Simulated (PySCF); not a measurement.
One of the candidates below gave these computed data.

All candidates are C7H11NSi.

- Dipole: 1.73 D [PBE0/pcSseg-1]
- Rotational structure: rotational constants A, B, C: 4.295, 0.626, 0.589 GHz [GFN2-xTB]
- 13C NMR: chemical shifts (computed TMS as zero) by class: 151.0 (1 C), 133.2 (1 C), 129.4 (1 C), 125.1 (1 C), 119.9 (1 C), 117.6 (1 C), 38.4 (1 C) ppm [GIAO PBE0/pcSseg-1]
- NMR, other nuclei: isotropic shieldings of nuclei other than C and H, by class: 108 (1 N), 400 (1 Si) ppm [GIAO PBE0/pcSseg-1]
- 1H NMR: chemical shifts (computed TMS as zero) by class: 6.62 (1 H), 6.50 (1 H), 6.49 (1 H), 6.07 (1 H), 5.39 (1 H), 5.08 (1 H), 5.06 (3 H), 3.35 (2 H) ppm [GIAO PBE0/pcSseg-1]

Electronic properties: PySCF, gas phase, density fitting. Levels stand in brackets. One conformer (not necessarily the lowest) at the GFN2-xTB geometry, without solvent, vibrations or thermal averaging. NMR classes are plain means over equivalent atoms (diastereotopic ones count apart unless rotation or inversion swaps them), as if these changed places fast.

Question: Which candidate is it?
A. `C#C[C@@](C)(C#CC)N[SiH3]`
B. `C[C@@H]1[SiH2]C=C1C#CCN`
C. `N#C[C@H]1C[Si@H](C2CC2)C1`
D. `C=CCc1ccn([SiH3])c1`
E. `[H]/N=C\C=C1\CC=C[SiH2]C1`

Answer: D. It is `C=CCc1ccn([SiH3])c1`. Numbering: `[CH2:1]=[CH:2][CH2:3][c:4]1[cH:5][cH:6][n:7]([SiH3:8])[cH:9]1`. Its formula, C7H11NSi, gives 4 degrees of unsaturation: 1 ring and 3 π bonds in the structure found (Kekulé form). 7 carbons fall into 7 classes; from least to most shielded: alkene CH carbon [C2] (151.0 ppm), substituted aromatic carbon [C4] (133.2 ppm), aromatic CH next to a ring nitrogen [C6] (129.4 ppm), aromatic CH next to a ring nitrogen [C9] (125.1 ppm), aromatic CH carbon [C5] (119.9 ppm), terminal =CH2 carbon [C1] (117.6 ppm), benzylic-type carbon [C3] (38.4 ppm). Hydrogen classes from least to most shielded: 1 H on an aromatic CH next to a ring nitrogen, C6 (6.62 ppm), 1 H on an aromatic CH next to a ring nitrogen, C9 (6.50 ppm), 1 H on an aromatic CH carbon, C5 (6.49 ppm), 1 H on an alkene CH carbon, C2 (6.07 ppm), 1 H on a terminal =CH2 carbon, C1 (5.39 ppm), 1 H on a terminal =CH2 carbon, C1 (5.08 ppm), 3 H on an SiH3 silicon, Si8 (5.06 ppm), 2 H on a benzylic-type carbon, C3 (3.35 ppm). The other shieldings belong to: 108 ppm, pyrrole-type nitrogen [N7]; 400 ppm, SiH3 silicon [Si8]. The optimised geometry has point group C1 and is an asymmetric top.

The others, at the same levels:
- `N#C[C@H]1C[Si@H](C2CC2)C1` fails: it has 5 carbon classes against 7; its computed 13C shifts are 129.6 (1 C), 18.8 (2 C), 18.7 (1 C), 2.9 (2 C), -3.1 (1 C) ppm, 1H shifts are 5.36 (1 H), 2.85 (1 H), 1.80 (2 H), 1.71 (2 H), 0.78 (2 H), 0.30 (2 H), -0.08 (1 H) ppm and rotational constant A is 3.954 GHz (against 4.295 GHz).
- `C#C[C@@](C)(C#CC)N[SiH3]` fails: its computed 13C shifts are 91.8 (1 C), 89.7 (1 C), 84.4 (1 C), 75.5 (1 C), 43.1 (1 C), 31.2 (1 C), 4.6 (1 C) ppm, 1H shifts are 4.62 (3 H), 2.01 (3 H), 1.88 (1 H), 1.73 (3 H), 0.86 (1 H) ppm and rotational constant A is 1.959 GHz (against 4.295 GHz).
- `[H]/N=C\C=C1\CC=C[SiH2]C1` fails: its computed 13C shifts are 168.1 (1 C), 159.9 (1 C), 156.3 (1 C), 129.0 (1 C), 125.2 (1 C), 47.6 (1 C), 19.4 (1 C) ppm, 1H shifts are 10.51 (1 H), 8.57 (1 H), 7.10 (1 H), 5.89 (1 H), 5.57 (1 H), 4.60 (2 H), 3.01 (2 H), 2.38 (2 H) ppm and rotational constant A is 2.394 GHz (against 4.295 GHz).
- `C[C@@H]1[SiH2]C=C1C#CCN` fails: its computed 13C shifts are 160.2 (1 C), 144.0 (1 C), 108.4 (1 C), 86.9 (1 C), 36.8 (1 C), 35.8 (1 C), 19.7 (1 C) ppm, 1H shifts are 6.29 (1 H), 4.85 (1 H), 4.50 (1 H), 3.82 (1 H), 3.79 (1 H), 2.33 (1 H), 1.34 (3 H), 0.95 (2 H) ppm and rotational constant A is 3.417 GHz (against 4.295 GHz).

Each candidate is one conformer, not necessarily the lowest. Dipoles, sizes and rotational constants follow the conformer. The torsions of the flexible species, by atom-mapped SMILES:
- `[CH2:1]=[CH:2][CH2:3][c:4]1[cH:5][cH:6][n:7]([SiH3:8])[cH:9]1`: C1–C2–C3–C4 121°, C2–C3–C4–C5 -82°
- `[N:1]#[C:2][C@H:3]1[CH2:4][Si@H:5]([CH:6]2[CH2:7][CH2:8]2)[CH2:9]1`: C4–Si5–C6–C7 -61°
- `[CH:1]#[C:2][C@@:3]([CH3:4])([C:5]#[C:6][CH3:7])[NH:8][SiH3:9]`: C2–C3–N8–Si9 78°
- `[CH3:1][C@@H:2]1[SiH2:3][CH:4]=[C:5]1[C:6]#[C:7][CH2:8][NH2:9]`: H–N9–C8–C7 59°, H–N9–C8–C7 -59°

The conformers of `[H]/N=C\C=C1\CC=C[SiH2]C1` aren't listed.

Run times: 5 timed runs behind this (PBE0/pcSseg-1 NMR shielding; inputs of 20 atoms) needed 39 s to 3.1 min of wall time each (median 75 s), on one thread of various Arm Neoverse and Intel Xeon processors. The hosts were shared with other jobs, which can slow a run.
